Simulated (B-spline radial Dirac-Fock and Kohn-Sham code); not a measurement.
**Relativistic shifts of the levels of Ra³⁺**

System: the Ra³⁺ ion, configuration [Xe] 4f14 5d10 6s2 6p5.

Both columns are ΔSCF binding energies of the configuration average from a radial atomic solver: non-relativistic Hartree-Fock with a point nucleus, and Dirac-Fock with a finite nucleus and the Coulomb interaction alone, averaged over the two j levels with weights 2j+1.

| shell | Hartree-Fock (eV) | Dirac-Fock (eV) | shift (eV) | shift (%) |
| --- | --- | --- | --- | --- |
| 1s | 92157.0 | 104572.9 | +12415.88 | +13.47 |
| 2s | 15964.2 | 19357.4 | +3393.16 | +21.25 |
| 2p | 15394.2 | 16552.8 | +1158.66 | +7.53 |
| 3s | 4018.2 | 4881.1 | +862.92 | +21.48 |
| 3p | 3742.8 | 4070.2 | +327.39 | +8.75 |
| 3d | 3234.2 | 3203.8 | -30.40 | -0.94 |
| 4s | 1027.0 | 1253.3 | +226.29 | +22.03 |
| 4p | 901.2 | 980.9 | +79.74 | +8.85 |
| 4d | 669.2 | 655.7 | -13.45 | -2.01 |
| 4f | 348.4 | 315.8 | -32.56 | -9.35 |
| 5s | 243.3 | 291.6 | +48.32 | +19.86 |
| 5d | 109.2 | 102.3 | -6.93 | -6.34 |
| 6s | 57.18 | 65.60 | +8.42 | +14.72 |
| 6p | 42.68 | 43.92 | +1.24 | +2.90 |

Relativity binds 1s, 2s, 2p, 3s, 3p, 4s, 4p, 5s, 6s, 6p more strongly, among those listed most of all 4s in relative terms, and 3d, 4d, 4f, 5d more weakly, because the contracted s and p shells screen the nucleus better.

Values without a named source are computed, but for edge energies of neutral atoms, which are taken from tables.
